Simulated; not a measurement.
Consider the ligand exchange at a Zn–N bond: `C[N](C)[Zn][Br]` + HCl → `[Cl][Zn][Br]` + dimethylamine.

Program: an electronic-structure code. Geometries: PBE0-D4/def2-TZVP. ΔE: electronic, gas phase. CCSD(T)/CBS is the MP2 limit (def2-TZVPP, def2-QZVPP) plus CCSD(T) − MP2 in def2-TZVPP, frozen cores. This one scheme is used for every species. Functionals use def2-TZVPP. For Br outer-core shells are correlated without core-valence functions, which leaves a few kJ/mol of doubt a bond. Scalar relativity is left out up to krypton. Each species was taken in one conformer, which may not be the lowest.

```csv
species,ωB97M-V energy (Eh)
`C[N](C)[Zn][Br]`,-4487.91920
HCl,-460.79014
`[Cl][Zn][Br]`,-4813.62186
`CNC`,-135.13593
```

Q: Work out ΔE.

A: ΔE = (-4813.62186) + (-135.13593) − (-4487.91920) − (-460.79014) = -0.04845 Eh = -1.32 eV. CCSD(T)/CBS gives -1.31 eV.

Largest T1 diagnostic among the species: 0.013.

In def2-TZVPP, CCSD(T) changes the Hartree–Fock value by +0.46 eV (the triples alone add +0.06 eV) and MP2 by +0.50 eV. At CCSD(T), def2-SVP lies +0.09 eV from the extrapolated value and def2-TZVPP +0.10 eV. From r2SCAN to r2SCAN0 (25 % exact exchange), in def2-TZVPP and without D4, ΔE moves by −0.09 eV.

Wall times of runs on species here (2 to 11 atoms): CCSD(T)/def2-SVP single point (2 runs), 0.1 to 1.4 s each on 2 threads; PBE0-D4/def2-TZVP vibrational analysis (4 runs), 1.5 s to 6.3 min each on 2 to 4 threads, plus one NVIDIA H100 GPU for one of the runs. The processor was Arm Neoverse V2 (where recorded). Some hosts and some GPUs were shared with other jobs. The program was a development build.
